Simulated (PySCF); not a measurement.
Compound: C₄H₅F₃.
SMILES with atom numbers: `[CH2:1]=[CH:2][CH2:3][C:4]([F:5])([F:6])[F:7]` (hydrogens: H8, H9 on C1; H10 on C2; H11, H12 on C3)

The same species was optimised twice, with GFN2-xTB and with PBE0-D3(BJ)/def2-SVP (PySCF), and the same property calculations (PySCF, gas phase) were run on both structures.

```json
{"coordinate": "C1=C2 (Å)", "GFN2-xTB": "1.318", "PBE0-D3(BJ)/def2-SVP": "1.332", "change": "+0.014"}
{"coordinate": "C4–F5 (Å)", "GFN2-xTB": "1.344", "PBE0-D3(BJ)/def2-SVP": "1.336", "change": "-0.008"}
{"coordinate": "C3–C4 (Å)", "GFN2-xTB": "1.517", "PBE0-D3(BJ)/def2-SVP": "1.510", "change": "-0.007"}
{"coordinate": "C4–F7 (Å)", "GFN2-xTB": "1.340", "PBE0-D3(BJ)/def2-SVP": "1.335", "change": "-0.005"}
{"coordinate": "C2–C3 (Å)", "GFN2-xTB": "1.501", "PBE0-D3(BJ)/def2-SVP": "1.496", "change": "-0.005"}
{"coordinate": "C4–F6 (Å)", "GFN2-xTB": "1.341", "PBE0-D3(BJ)/def2-SVP": "1.339", "change": "-0.002"}
{"coordinate": "C2–C3–C4 (°)", "GFN2-xTB": "110.7", "PBE0-D3(BJ)/def2-SVP": "113.0", "change": "+2.3"}
{"coordinate": "C3–C4–F6 (°)", "GFN2-xTB": "112.7", "PBE0-D3(BJ)/def2-SVP": "111.5", "change": "-1.2"}
{"coordinate": "F5–C4–F7 (°)", "GFN2-xTB": "106.4", "PBE0-D3(BJ)/def2-SVP": "107.5", "change": "+1.1"}
{"coordinate": "F5–C4–F6 (°)", "GFN2-xTB": "106.4", "PBE0-D3(BJ)/def2-SVP": "107.4", "change": "+1.0"}
{"coordinate": "F6–C4–F7 (°)", "GFN2-xTB": "106.6", "PBE0-D3(BJ)/def2-SVP": "107.3", "change": "+0.7"}
{"coordinate": "C3–C4–F5 (°)", "GFN2-xTB": "111.8", "PBE0-D3(BJ)/def2-SVP": "111.1", "change": "-0.7"}
{"coordinate": "C3–C4–F7 (°)", "GFN2-xTB": "112.6", "PBE0-D3(BJ)/def2-SVP": "111.9", "change": "-0.7"}
{"coordinate": "C1–C2–C3 (°)", "GFN2-xTB": "123.8", "PBE0-D3(BJ)/def2-SVP": "124.3", "change": "+0.5"}
{"coordinate": "C1–C2–C3–C4 (°)", "GFN2-xTB": "123", "PBE0-D3(BJ)/def2-SVP": "128", "change": "+5"}
{"coordinate": "C2–C3–C4–F5 (°)", "GFN2-xTB": "179", "PBE0-D3(BJ)/def2-SVP": "179", "change": "0"}
```

Rotational constants: A = 5005, B = 1669, C = 1649 MHz (GFN2-xTB) against A = 5026, B = 1647, C = 1624 MHz (PBE0-D3(BJ)/def2-SVP). Point groups within 0.08 Å: C1 and C1.

On the GFN2-xTB structure: lowest singlet, TDDFT (eV) 7.68 [CAM-B3LYP/def2-SVPD]; lowest triplet, Tamm–Dancoff (eV) 4.50 [CAM-B3LYP/def2-SVPD]; isotropic polarisability (au) 51.7 [CAM-B3LYP/def2-SVPD]; HOMO (eV) -9.52 [CAM-B3LYP/def2-SVPD]; LUMO (eV) 0.90 [CAM-B3LYP/def2-SVPD]; dipole (D) 2.48 [CAM-B3LYP/def2-SVPD]; HOMO (eV) -8.11 [PBE0/pcSseg-1]; LUMO (eV) -0.11 [PBE0/pcSseg-1]; dipole (D) 2.31 [PBE0/pcSseg-1]; GIAO shielding of C1 (ppm) 58.1 [PBE0/pcSseg-1]; GIAO shielding of C2 (ppm) 49.8 [PBE0/pcSseg-1]; GIAO shielding of C3 (ppm) 141.8 [PBE0/pcSseg-1]; GIAO shielding of C4 (ppm) 51.9 [PBE0/pcSseg-1]; GIAO shielding of F5/F6/F7 (mean) (ppm) 253.5 [PBE0/pcSseg-1].

Task: What do these properties become on the PBE0-D3(BJ)/def2-SVP structure?

Result: 
| property | level | on GFN2-xTB | on PBE0-D3(BJ)/def2-SVP | change |
| --- | --- | --- | --- | --- |
| lowest singlet, TDDFT (eV) | CAM-B3LYP/def2-SVPD | 7.68 | 7.54 | -0.14 |
| lowest triplet, Tamm–Dancoff (eV) | CAM-B3LYP/def2-SVPD | 4.50 | 4.36 | -0.14 |
| isotropic polarisability (au) | CAM-B3LYP/def2-SVPD | 51.7 | 52.3 | +0.6 |
| HOMO (eV) | CAM-B3LYP/def2-SVPD | -9.52 | -9.43 | +0.09 |
| LUMO (eV) | CAM-B3LYP/def2-SVPD | 0.90 | 0.84 | -0.06 |
| dipole (D) | CAM-B3LYP/def2-SVPD | 2.48 | 2.34 | -0.14 |
| energy, GFN2-xTB geometry as zero (kcal/mol) | CAM-B3LYP/def2-SVPD | 0.0 | -0.5 | -0.5 |
| HOMO (eV) | PBE0/pcSseg-1 | -8.11 | -8.02 | +0.09 |
| LUMO (eV) | PBE0/pcSseg-1 | -0.11 | -0.16 | -0.05 |
| dipole (D) | PBE0/pcSseg-1 | 2.31 | 2.17 | -0.14 |
| energy, GFN2-xTB geometry as zero (kcal/mol) | PBE0/pcSseg-1 | 0.0 | -0.4 | -0.4 |
| GIAO shielding of C1 (ppm) | PBE0/pcSseg-1 | 58.1 | 54.8 | -3.3 |
| GIAO shielding of C2 (ppm) | PBE0/pcSseg-1 | 49.8 | 47.3 | -2.5 |
| GIAO shielding of C3 (ppm) | PBE0/pcSseg-1 | 141.8 | 141.4 | -0.4 |
| GIAO shielding of C4 (ppm) | PBE0/pcSseg-1 | 51.9 | 53.8 | +1.9 |
| GIAO shielding of F5/F6/F7 (mean) (ppm) | PBE0/pcSseg-1 | 253.5 | 258.2 | +4.7 |

The heavy atoms differ by 0.037 Å rms after alignment. Among bonds between heavy atoms C1=C2 changes most (+0.014 Å). Changes are differences of the printed values. Neither structure is proved a minimum here.

Shape of the structure used: `[CH2:1]=[CH:2][CH2:3][C:4]([F:5])([F:6])[F:7]`: C1–C2–C3–C4 128°, C2–C3–C4–F5 179°.

Wall-clock times with 12 atoms in the input: PBE0/pcSseg-1 NMR shielding (2 runs), 12 to 13 s each; PBE0-D3(BJ)/def2-SVP geometry optimisation, 36 s; TDDFT CAM-B3LYP/def2-SVPD (2 runs), 31 to 50 s each. They ran on one thread (processor not recorded). Each time covers all that its run computed.
